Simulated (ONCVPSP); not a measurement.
# PBEsol ONCV dataset for vanadium, scalar-relativistic all-electron reference.

The input file (ONCVPSP 4.0.1):

```
# ATOM AND REFERENCE CONFIGURATION
# atsym  z   nc   nv     iexc    psfile
  V 23.00    5    2  -116133      upf
#
#   n    l    f
    1    0    2.00
    2    0    2.00
    2    1    6.00
    3    0    2.00
    3    1    6.00
    3    2    3.00
    4    0    2.00
#
# PSEUDOPOTENTIAL AND OPTIMIZATION
# lmax
    2
#
#   l,   rc,      ep,       ncon, nbas, qcut
    0    2.25    0.00    4    8    2.30
    1    2.10    0.06    4    7    3.60
    2    1.25    0.00    4    8   11.00
#
# LOCAL POTENTIAL
# lloc, lpopt,  rc(5),   dvloc0
    4    5    0.95    3.00
#
# VANDERBILT-KLEINMAN-BYLANDER PROJECTORs
# l, nproj, debl
    0    1    4.00
    1    2    0.90
    2    2    1.30
#
# MODEL CORE CHARGE
# icmod, fcfact, rcfact
    0    0.00    0.00
#
# LOG DERIVATIVE ANALYSIS
# epsh1, epsh2, depsh
   -2.00    5.00    0.02
#
# OUTPUT GRID
# rlmax, drl
    6.00    0.01
#
# TEST CONFIGURATIONS
# ncnf
    4
# nvcnf
#   n    l    f
    2
    3    2    3.00
    4    0    1.00
#
    2
    3    2    3.00
    4    0    0.00
#
    2
    3    2    2.00
    4    0    0.00
#
    2
    3    2    3.00
    4    0    1.50
#
```

Command:

```bash
oncvpsp.x < V.dat > V.out
```

Resulting log (shortened: citation, most of the input echo, consistency checks and plot data are left out):

```
ONCVPSP  (Optimized Norm-Conservinng Vanderbilt PSeudopotential)
scalar-relativistic version 4.0.1

#   n    l    f        energy (Ha)
    1    0    2.00    -1.9691688E+02
    2    0    2.00    -2.2119017E+01
    2    1    6.00    -1.8477185E+01
    3    0    2.00    -2.5737261E+00
    3    1    6.00    -1.6150195E+00
    3    2    3.00    -1.9050676E-01
    4    0    2.00    -1.7331107E-01

Reference configufation results
  iterations    25
  all-electron total energy (Ha)   -9.47985168D+02

Begin loop to  construct optimized pseudo wave functions
and semi-local pseudopoentials for all angular momenta

Calculating optimized projector #   1

 for l=   0

    Fraction of norm inside rc  0.187677
    Optimizing pswf for qcut=   2.30 a_B^-1,  ecut=   2.64 Ha
    Residual kinetic energy error=  1.84D-03 Ha

    Energy error per electron        Cutoff
         Ha          eV             Ha
         0.01000     0.27211        1.64
         0.00100     0.02721        3.01
         0.00010     0.00272       10.63
         0.00001     0.00027       23.42

   Wellstate for l =  1  n =  4
     eigenvalue =   0.0600
     asymptotic potential =   0.5600
     half-point radius =  4.8462

   Wellstate for l =  1  n =  5
     eigenvalue =   0.9600
     asymptotic potential =   1.4600
     half-point radius =  4.4789

Calculating optimized projector #   1

 for l=   1

    Fraction of norm inside rc  0.120797
    Optimizing pswf for qcut=   3.61 a_B^-1,  ecut=   6.50 Ha
    Residual kinetic energy error=  7.62D-03 Ha

    Energy error per electron        Cutoff
         Ha          eV             Ha
         0.01000     0.27211        5.44
         0.00100     0.02721       28.33
         0.00010     0.00272       34.61
         0.00001     0.00027       49.61

Calculating optimized projector #   2

 for l=   1

    Fraction of norm inside rc  0.184912
    Optimizing pswf for qcut=   3.61 a_B^-1,  ecut=   6.50 Ha
    Residual kinetic energy error=  1.32D-02 Ha

    Energy error per electron        Cutoff
         Ha          eV             Ha
         0.01000     0.27211        8.15
         0.00100     0.02721       40.26
         0.00010     0.00272       47.97
         0.00001     0.00027       65.38

   Wellstate for l =  2  n =  4
     eigenvalue =   1.1095
     asymptotic potential =   1.6095
     half-point radius =  2.8852

Calculating optimized projector #   1

 for l=   2

    Fraction of norm inside rc  0.510363
    Optimizing pswf for qcut=  11.00 a_B^-1,  ecut=  60.46 Ha
    Residual kinetic energy error=  3.11D-05 Ha

    Energy error per electron        Cutoff
         Ha          eV             Ha
         0.01000     0.27211       40.86
         0.00100     0.02721       49.78
         0.00010     0.00272       56.78
         0.00001     0.00027      104.46

Calculating optimized projector #   2

 for l=   2

    Fraction of norm inside rc  0.158692
    Optimizing pswf for qcut=  11.00 a_B^-1,  ecut=  60.46 Ha
    Residual kinetic energy error=  4.96D-05 Ha

    Energy error per electron        Cutoff
         Ha          eV             Ha
         0.01000     0.27211       40.92
         0.00100     0.02721       50.73
         0.00010     0.00272       58.27
         0.00001     0.00027       82.59

Construct Vanderbilt / Kleinmman-Bylander projectors

B matrix Hermiticity error, ll=   1
   1   2    2.9580E-05

  Orthonormal projector coefficients -1.1884E+01  2.5631E+00

B matrix Hermiticity error, ll=   2
   1   2    1.2359E-04

  Orthonormal projector coefficients -8.2814E+00 -2.1553E+00

Pseudoatom total energy   -5.908449

Diagnostic tests using Vanderbilt-Kleinman-Bylander pseudopotentials
  1 or more projectors used as specified by nproj input data

   l    rcore       rmatch      e in        delta e   norm test  slope test

   0   2.2591389   2.3277313  -0.1733111  -0.0000000   1.0000014   0.9999978

   1   2.1026509   2.1664919   0.0600000   0.0000034   1.0001620   1.0001620
run_diag: lschvkbbe ERROR   2   2   1  60  9.60000006E-01  8.14000005E-01
   1   2.1026509   2.1664919   0.9600000  -0.1460000   0.0421329   0.0857643

   2   1.2570161   1.2951818  -0.1905068   0.0000031   1.0000695   1.0000660
   2   1.2570161   1.2951818   1.1094932  -0.0000039   1.0002155   1.0002155

 Testing for bound ghosts
   n   l    E NL Schr. Eq   E Basis Diag.   E Cutoff

       0                       -4.279456     36.38  WARNING - GHOST(-)
   1   0       -0.173311       -0.163125     36.38

       1                       -1.485883     49.46  WARNING - GHOST(-)
   2   1       -0.052382       -0.000820     49.46

   3   2       -0.190504       -0.169679    217.63

 Testing for highly-localized positive-energy ghosts
       l    <radius>/rc     E Basis Diag.   E Cutoff

       1        0.576698        2.247111     49.46  WARNING - GHOST(+)

Test configuration 0

   n   l     f        eae           eps        diff
   1   0  2.0000 -196.91688248
   2   0  2.0000  -22.11901744
   2   1  6.0000  -18.47718504
   3   0  2.0000   -2.57372609
   3   1  6.0000   -1.61501952
   3   2  3.0000   -0.19050676   -0.19050369    3.07D-06
   4   0  2.0000   -0.17331107   -0.17331108   -1.03D-08

    Total energies and differences
      AE_ref= -9.47985168D+02  AE_tst= -9.47985168D+02  dif=  0.00D+00
      PS_ref= -5.90844922D+00  PS_tst= -5.90844922D+00  dif=  8.88D-16
      PSP excitation error= -8.88D-16

Test configuration 1

   n   l     f        eae           eps        diff
   1   0  2.0000 -197.19962580
   2   0  2.0000  -22.39561771
   2   1  6.0000  -18.75431344
   3   0  2.0000   -2.85330077
   3   1  6.0000   -1.89493952
   3   2  3.0000   -0.46505150   -0.46295050    2.10D-03
   4   0  1.0000   -0.40066232   -0.40084298   -1.81D-04

    Total energies and differences
      AE_ref= -9.47985168D+02  AE_tst= -9.47700359D+02  dif=  2.85D-01
      PS_ref= -5.90844922D+00  PS_tst= -5.62346608D+00  dif=  2.85D-01
      PSP excitation error= -1.74D-04

Test configuration 2

   n   l     f        eae           eps        diff
   1   0  2.0000 -197.53293121
   2   0  2.0000  -22.71999744
   2   1  6.0000  -19.07944930
   3   0  2.0000   -3.17992464
   3   1  6.0000   -2.22132154
   3   2  3.0000   -0.78157899   -0.77330884    8.27D-03

    Total energies and differences
      AE_ref= -9.47985168D+02  AE_tst= -9.47178390D+02  dif=  8.07D-01
      PS_ref= -5.90844922D+00  PS_tst= -5.10350347D+00  dif=  8.05D-01
      PSP excitation error=  1.83D-03

Test configuration 3

psatom: WARNING lschvkbb convergence error n,l,iter=   1   0  44
ea(ii),et,emin,emax -8.166121E-01 -8.436992E-01 -8.436992E-01 -8.436992E-01
run_config: WARNING for fully non-local PS atom, stg. 1
 WARNING no output for configuration 4

Test configuration 4

   n   l     f        eae           eps        diff
   1   0  2.0000 -197.05126441
   2   0  2.0000  -22.25068348
   2   1  6.0000  -18.60908476
   3   0  2.0000   -2.70694452
   3   1  6.0000   -1.74845177
   3   2  3.0000   -0.32176541   -0.32086583    9.00D-04
   4   0  1.5000   -0.28375729   -0.28393123   -1.74D-04

    Total energies and differences
      AE_ref= -9.47985168D+02  AE_tst= -9.47871239D+02  dif=  1.14D-01
      PS_ref= -5.90844922D+00  PS_tst= -5.79446734D+00  dif=  1.14D-01
      PSP excitation error= -5.30D-05
```

Note: ghosts flagged at negative energy: s at -116.4 eV, p at -40.4 eV; GHOST(+) flagged for p at 61.1 eV. A true bound ghost makes a file unfit for plane-wave use.

The run took about 2.2 s on one core of a shared server CPU.
